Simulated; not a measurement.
**Nudged elastic band run: Cd12C**

The input (input.yaml):

```yaml
crystal:
  lattice:
    - [5.96, 0.0, 0.0]
    - [-4.47, 7.742267, 0.0]
    - [0.0, 0.0, 5.62028]
  atoms:
    - { symbol: Cd, position: [0.0134674, -0.01285184, 0.00406995] }
    - { symbol: Cd, position: [0.17390411, 0.2074567, 0.45826138] }
    - { symbol: Cd, position: [-0.00431568, 0.31746639, -0.00915796] }
    - { symbol: Cd, position: [0.17454986, 0.55604325, 0.48427372] }
    - { symbol: Cd, position: [0.0172583, 0.66113413, 0.01766997] }
    - { symbol: Cd, position: [0.17373772, 0.88156742, 0.53506345] }
    - { symbol: Cd, position: [0.51614905, -0.0110316, -0.03414475] }
    - { symbol: Cd, position: [0.67216859, 0.20889789, 0.46635368] }
    - { symbol: Cd, position: [0.51700566, 0.31602495, -0.00304652] }
    - { symbol: Cd, position: [0.69574799, 0.55367192, 0.48498874] }
    - { symbol: Cd, position: [0.51686364, 0.6634163, 0.02393889] }
    - { symbol: Cd, position: [0.67763816, 0.88412403, 0.49787827] }
    - { symbol: C, position: [0.34672542, 0.43569265, 0.73905366] }
basis:
  ecutwfc: 420.0
kpoints:
  mp_grid: { grid: [3, 2, 3] }
hamiltonian:
  xc: pbe
scf:
  occupations: { method: gaussian, width: 0.1 }
  lower_state_search: "off"
neb:
  images: 5
  f_tol: 0.05
  initial_path: linear
  max_iterations: 80
  spring: 2.0
  final_atoms:
    - { symbol: Cd, position: [0.01392826, -0.01251762, -0.00249069] }
    - { symbol: Cd, position: [0.17411283, 0.20761035, 0.54155701] }
    - { symbol: Cd, position: [-0.00344837, 0.31800482, 0.00979221] }
    - { symbol: Cd, position: [0.17509453, 0.55606258, 0.51385627] }
    - { symbol: Cd, position: [0.01720133, 0.66077643, -0.01664359] }
    - { symbol: Cd, position: [0.17464507, 0.88181228, 0.4676097] }
    - { symbol: Cd, position: [0.51672622, -0.01067051, 0.03552411] }
    - { symbol: Cd, position: [0.67300865, 0.20927559, 0.5340665] }
    - { symbol: Cd, position: [0.5174098, 0.31584016, 0.00192201] }
    - { symbol: Cd, position: [0.69645505, 0.5538631, 0.51627845] }
    - { symbol: Cd, position: [0.51755108, 0.66386171, -0.02412735] }
    - { symbol: Cd, position: [0.6778104, 0.88381705, 0.50338119] }
    - { symbol: C, position: [0.34927936, 0.43600444, 0.2606249] }
  order_check: true
```

Command:

```bash
$ dft run input.yaml --threads 4 --pin off --max-ram 10240MiB --backend cpu --events-out ev --progress --plain --runs-dir out
```

Output, in part (warnings, iteration lines):

```
NEB end point (image 0): max|allowed force component| = 1.034e-2 eV/Å (the criterion of neb.relax_end_points is 1.000e-2)
NEB end point (image 6): max|allowed force component| = 1.133e-2 eV/Å (the criterion of neb.relax_end_points is 1.000e-2)
NEB iter   1: max|band force component| = 8.961e0 eV/Å  barrier→ = 4.1272 eV  barrier← = 4.1273 eV  Δτ_max = 0.1940 Å  (55 SCF iters)
NEB iter   2: max|band force component| = 2.704e0 eV/Å  barrier→ = 1.7844 eV  barrier← = 1.7844 eV  Δτ_max = 0.1094 Å  (38 SCF iters)
NEB iter   3: max|band force component| = 9.093e-1 eV/Å  barrier→ = 1.4877 eV  barrier← = 1.4877 eV  Δτ_max = 0.0969 Å  (36 SCF iters)
NEB iter   4: max|band force component| = 1.788e-1 eV/Å  barrier→ = 1.4208 eV  barrier← = 1.4208 eV  CI = image 3  Δτ_max = 0.0318 Å  (35 SCF iters)
NEB iter   5: max|band force component| = 8.541e-2 eV/Å  barrier→ = 1.4152 eV  barrier← = 1.4152 eV  CI = image 3  Δτ_max = 0.0858 Å  (31 SCF iters)
NEB iter   6: max|band force component| = 1.304e-1 eV/Å  barrier→ = 1.4072 eV  barrier← = 1.4072 eV  CI = image 3  Δτ_max = 0.0428 Å  (35 SCF iters)
NEB iter   7: max|band force component| = 1.287e-1 eV/Å  barrier→ = 1.4014 eV  barrier← = 1.4015 eV  CI = image 3  Δτ_max = 0.0428 Å  (30 SCF iters)
NEB iter   8: max|band force component| = 1.384e-1 eV/Å  barrier→ = 1.3925 eV  barrier← = 1.3925 eV  CI = image 3  Δτ_max = 0.0855 Å  (30 SCF iters)
[... lines left out ...]
NEB iter  80: max|band force component| = 1.117e-1 eV/Å  barrier→ = 0.4030 eV  barrier← = 0.4030 eV  CI = image 4  Δτ_max = 0.1010 Å  (34 SCF iters)
Error: NEB band did not converge after 80 iterations, 1 of which met `neb.f_tol` and sent the band, or an image, back on the path (`neb.climbing`): max|band force component| = 1.12e-1 eV/Å (threshold 5.0e-2); raise `neb.max_iterations` in a new run, which can start from the last band evaluated …
```

The run ended unconverged. The band force fell under the threshold earlier too, but the program's further tests of the path sent the band on. The band didn't meet its force threshold, so its energies are provisional: the largest band force was still 0.11 eV/Å, and over the last iterations the top moved between 0.40 and 0.44 eV. Neighbouring images lie up to 2.9 Å apart, so the band is torn or far too coarse. Limits of this set-up: coarse k mesh.

Final band:

| image | path coordinate (Å) | energy (eV) |
| --- | --- | --- |
| 0 | 0.00 | 0.00 |
| 1 | 2.82 | 0.25 |
| 2 | 5.63 | 0.11 |
| 3 | 8.49 | 0.12 |
| 4 | 11.35 | 0.40 |
| 5 | 12.56 | 0.20 |
| 6 | 13.76 | 0.00 |

The run took 27 min on 4 threads of AMD EPYC 9R45 96-Core Processor (Zen 5) (shared host), peak memory 3.1 GiB.
